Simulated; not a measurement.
Two members of one family (Same ligands, another metal), computed with an electronic-structure code in the gas phase; def2 core potentials for Mo, W, no spin–orbit coupling. Names give formal oxidation states. The structures are stationary points that may keep the symmetry of their start. Remarks come from the PBE and PBE0 runs and from stability tests at other levels; not every state was tested.

First: W(NH)2Cl2 (singlet, charge 0, PBE-D4/def2-SVP geometry).

```
atom   x (Å)   y (Å)   z (Å)
  W1  -0.354   0.011  -0.344
  N2   1.068   1.044  -0.319
  H3   1.951   1.392   0.065
  N4  -0.324  -1.067   1.042
  H5   0.073  -1.458   1.903
 Cl6  -0.218  -1.298  -2.235
 Cl7  -2.196   1.376  -0.111
```

```csv
level,HOMO (eV),LUMO (eV),gap (eV)
PBE-D4/def2-SVP,-6.82,-2.98,3.84
r2SCAN-D4/def2-TZVP,-7.23,-3.14,4.08
B3LYP-D4/def2-TZVP,-7.99,-2.68,5.31
PBE0-D4/def2-SVP,-8.22,-2.32,5.90
r2SCAN0-D4/def2-TZVP,-8.46,-2.45,6.01
```

Metal–donor distances: 2 × N 1.76 Å, 2 × Cl 2.30 Å.

Second: Mo(NH)2Cl2 (singlet, charge 0, PBE-D4/def2-SVP geometry).

```xyz
7

Mo    0.3644   -0.0505    0.3249
N    -1.2716    0.3752    0.7031
H    -2.2496    0.5796    0.4619
N     0.5068   -0.2700   -1.3877
H     0.1375   -0.2863   -2.3461
Cl    0.8112   -2.0656    1.3285
Cl    1.7013    1.7176    0.9155
```

Problem. Estimate how these quantities change from the first to the second (second minus first).

Solution. 
| level | Δ HOMO (eV) | Δ LUMO (eV) | Δ gap (eV) |
| --- | --- | --- | --- |
| PBE-D4/def2-SVP | -0.11 | -0.43 | -0.32 |
| r2SCAN-D4/def2-TZVP | -0.16 | -0.44 | -0.28 |
| B3LYP-D4/def2-TZVP | -0.17 | -0.43 | -0.26 |
| PBE0-D4/def2-SVP | -0.12 | -0.46 | -0.34 |
| r2SCAN0-D4/def2-TZVP | -0.17 | -0.46 | -0.29 |

Metal–donor distances: 2 × N 1.73 Å, 2 × Cl 2.29 Å. Remarks: restricted SCF unstable in HF.

Time and hardware: 18 timed runs behind this (inputs of 7 atoms) needed 1.1 to 19 s of wall time each (median 5.5 s), on 4 threads of Arm Neoverse V2 or Intel Xeon Platinum 8259CL. For example: PBE-D4/def2-SVP single point (2 runs), 1.1 to 1.5 s each; B3LYP-D4/def2-TZVP single point (2 runs), 2.6 to 4.4 s each; r2SCAN0-D4/def2-TZVP single point (2 runs), 5.5 to 7 s each; PBE-D4/def2-SVP relaxation (2 runs), 11 to 19 s each. This isn't a like-for-like benchmark. The hosts were shared with other jobs. The program was a development build.
